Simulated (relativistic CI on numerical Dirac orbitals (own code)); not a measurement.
## Slater and spin-orbit integrals, Og LXXXVII

Calculated at this level of theory: Dirac-Coulomb-Breit CI, separate exchange-only KLI orbitals for each configuration, model QED (radiative potential, 1s self-energy scaled to tabulated hydrogen-like ionisation energies up to Z = 110 and extrapolated), unscaled Slater integrals (own radial code, finite nucleus).

Slater integrals F^k, G^k are unscaled and averaged over j, outside the closed core [Ar] 3d10; ζ comes from projecting the Hamiltonian with its Breit term on Σ l·s of the shell.

- 4s²4p²: F^2(4p,4p) = 466500, ζ(4p) = 7.1183e+06 cm⁻¹; <r>(4p) = 0.2081, <r^2>(4p) = 0.04974 (bohr units).
- 4s²4p4d: ζ(4p) = 7.1236e+06, F^2(4p,4d) = 462530, G^1(4p,4d) = 556530, G^3(4p,4d) = 357070, ζ(4d) = 712010 cm⁻¹; <r>(4p) = 0.2082, <r^2>(4p) = 0.04975, <r>(4d) = 0.2109, <r^2>(4d) = 0.05115 (bohr units).
- 4s4p³: F^2(4p,4p) = 466540, G^1(4s,4p) = 592250, ζ(4p) = 7.1139e+06 cm⁻¹; <r>(4s) = 0.1917, <r^2>(4s) = 0.04173, <r>(4p) = 0.2081, <r^2>(4p) = 0.04973 (bohr units).

Averages of the first 10 configurations, taken without configuration mixing, which lowers the lowest level and can move excited configurations by several eV; other configurations of the list can lie among them:

```
Configuration  Parity  States  Average energy above the lowest level (eV)
       4s²4p²    even      15                                      1760.3
      4s²4p4d     odd      60                                      2663.8
        4s4p³     odd      40                                      2868.1
       4s²4d²    even      45                                      3573.8
      4s²4p4f    even      84                                      3131.3
          4p⁴    even      15                                      3997.0
      4s4p²4d    even     300                                      3762.9
       4s²4f²    even      91                                      4505.3
      4s4p²4f     odd     420                                      4230.3
      4s²4d4f     odd     140                                      4036.6
```

Time and hardware: the calculation behind this needed 1.4 s (wall time) on one thread (processor not recorded).
